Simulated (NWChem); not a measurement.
```json
[
 {"": "A", "SMILES": "[AlH]([Cl])[Cl]", "formula": "AlHCl2", "geometry optimised at": "PBE-D3(BJ)/def2-SVP"},
 {"": "B", "SMILES": "[AlH2][CH3]", "formula": "CH5Al", "geometry optimised at": "PBE0/def2-SVP"},
 {"": "C", "SMILES": "C=C1CN[SiH2]1", "formula": "C3H7NSi", "geometry optimised at": "PBE0/def2-SVP"},
 {"": "D", "SMILES": "F[Si@H]1CO[SiH2]1", "formula": "CH5FOSi2", "geometry optimised at": "PBE0/def2-SVP"}
]
```

Q: Rank by lowest singlet excitation energy, lowest first, as NWChem gives it at PBE/6-31+G*, TDA. Flexible species stand in one conformer each, which need not be the lowest.

A: C (4.22 eV), B (4.78 eV), D (5.08 eV), A (5.60 eV)
